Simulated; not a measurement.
Gas-phase electronic energies from the program, PBE0-D4/def2-TZVP geometries. CCSD(T)/CBS adds triple-zeta CCSD(T) − MP2 to the extrapolated MP2 energy (def2 sets, frozen cores). This one scheme is used for every species. DFT in def2-TZVPP.

Consider the ligand exchange at a B–C bond: `BC=C=O` + CH₃SH → `BSC` + `C=C=O`.

CCSD(T)/CBS gives -21.2 kJ/mol.

Another level gave -21.8 kJ/mol. Which?
A. LDA (SPW92)/def2-TZVPP
B. BHLYP/def2-TZVPP
C. HF/def2-TZVPP
D. r2SCAN/def2-TZVPP

D. r2SCAN -21.8, HF/def2-TZVPP -10.0, LDA (SPW92) -27.1, BHLYP -16.9 kJ/mol.

What do rigid-rotor, harmonic-oscillator terms from PBE0-D4/def2-TZVP frequencies (298.15 K, 1 bar) make of the CCSD(T)/CBS value? (An estimate is asked.)

Computed: ΔZPE = +1.2 kJ/mol, ΔH = -19.4 kJ/mol, ΔS = -3 J/(mol·K), ΔG = -18.6 kJ/mol.

Largest T1 diagnostic among the species: 0.017.

In def2-TZVPP, CCSD(T) changes the Hartree–Fock value by −11.0 kJ/mol (the triples alone add −1.3 kJ/mol) and MP2 changes it by −9.4 kJ/mol. At CCSD(T), def2-SVP lies −3.3 kJ/mol from the extrapolated value and def2-TZVPP +0.3 kJ/mol. Leaving LDA and LC-ωPBE aside and taking each functional with its dispersion term where it has one, the values, not all of them listed here, spread over 6.4 kJ/mol, from PBE-D4 to BHLYP-D4. LDA lies −3.2 kJ/mol from PBE without D4.

CCSD(T)/CBS has its own doubt, a few kJ/mol and more with outer-core shells, so smaller differences from it don't rank the levels.

Wall times of runs on species here (5 to 8 atoms): CCSD(T)/def2-SVP single point (4 runs), 0.2 to 1.1 s each; PBE-D4/def2-TZVPP single point (4 runs), 0.4 to 1.6 s each; PBE0-D4/def2-TZVP relaxation (4 runs), 2.7 to 14 s each; PBE0-D4/def2-TZVP vibrational analysis (4 runs), 7.5 to 47 s each. They ran on 2 to 4 threads of Arm Neoverse V2 or Intel Xeon 6975P-C (where recorded). Some hosts were shared, so the times are rough. The program was a development build.
